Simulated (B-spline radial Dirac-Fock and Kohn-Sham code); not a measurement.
## How the binding energies of Md⁸⁸⁺ add up

System: the Md⁸⁸⁺ ion in the configuration 1s2 2s2 2p6 3s2 3p1; nuclear rms radius 5.8921 fm (A = 258).

The run's input, task.json:

```json
{"items": [{
  "Z": 101,
  "q": 88,
  "cfg": [[1, 0, 2], [2, 0, 2], [2, 1, 6], [3, 0, 2], [3, 1, 1]],
  "A": 258,
  "rrms": 5.8921,
  "do": ["binding"]
}]}
```

Run with: `python xray_run.py task.json out`

Model: Dirac-Fock (average of configuration) total-energy differences with a finite nucleus, the Breit interaction including its frequency dependence, and self-energy and vacuum-polarisation corrections. Program: an atomic code on a B-spline grid. No correlation. Energies are counted from the vacuum level.

All terms are in eV, carry their sign (relaxation lowers the binding energy) and add up to the binding energy; ⟨r⟩ is the mean radius of the orbital in the initial state.

```
subshell  −ε (Koopmans)  relaxation    Breit  self-energy  vacuum polarisation  binding energy  ⟨r⟩ (bohr)
       K       156014.1      -36.56  -647.67      -507.10               146.60        154969.4       0.012
      L1        37475.1       -5.75   -81.84       -91.36                25.84         37322.0       0.048
      L2        36631.9       -9.28  -137.98       -13.80                 4.46               ?       0.038
      L3        30312.3       -5.34   -62.99        -9.58                -0.58         30233.8       0.049
      M1        15087.5       -0.49   -21.10       -24.70                 7.03         15048.3       0.119
    M2,3        13667.7       -0.45   -21.42        -3.95                 0.38         13642.3       0.127
```

Question: Which binding energy belongs in the row of L2?

Answer: 36475.3 eV, the sum of the terms in that row (to rounding).

For the deepest level, K (1s), the Breit terms make up -0.418 % of the binding energy, QED -0.233 % and orbital relaxation -0.024 %.

Spin-orbit splittings: 2p 6241.5 eV.

Going to the tabulated ground configuration of the next ion removes an electron from M2,3 (3p), computed at 13642.3 eV. NIST lists 14800 ± 300 eV as the ionisation energy of this species (theoretical), +1157.72 eV from the computed value. Where a p, d or f shell is open in either ion the computed value averages over both j values and all terms, while the table refers to the lowest levels; that difference holds spin-orbit splitting (largest in heavy or highly charged ions), term energies where several electrons share open shells, and correlation, and it can reach 10 % or more.
